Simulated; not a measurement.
`[F][SnH][F]` radical. Total charge 0; spin multiplicity 2. Sn takes the def2 core potential.

Z-matrix (Å, degrees):
```
Sn
F 1 1.919
F 1 1.919 2 101.8
H 1 1.746 2 106.1 3 110.9
```

(1) What are the harmonic wavenumbers in cm⁻¹ at PBE0-D4/def2-TZVP (finite differences of forces, unscaled)? (An estimate is asked.)

(2) Is this a minimum?

(3) Give the ideal-gas thermochemistry at 298.15 K and 1 bar (rigid rotor, harmonic oscillator; point group Cs, symmetry number 1).

(4) Rotational constants (cm⁻¹)?

Results:

(1) The program gave: 174, 469, 493, 614, 617, 1703.

(2) Yes, all 6 modes are real.

(3) Zero-point energy 24.3 kJ/mol; H(298) − E = 37.9 kJ/mol; entropy 300.4 J/(mol·K), of which translation 172.0, rotation 103.1, vibration 19.5, electronic 5.8; G(298) − E = -51.7 kJ/mol.

(4) 0.3686, 0.1944, 0.1321.

Wall-clock times of runs on this molecule (4 atoms): PBE0-D4/def2-TZVP relaxation, 23 s; PBE0-D4/def2-TZVP vibrational analysis, 43 s. They ran on 2 threads (processor not recorded). The program was a development build.
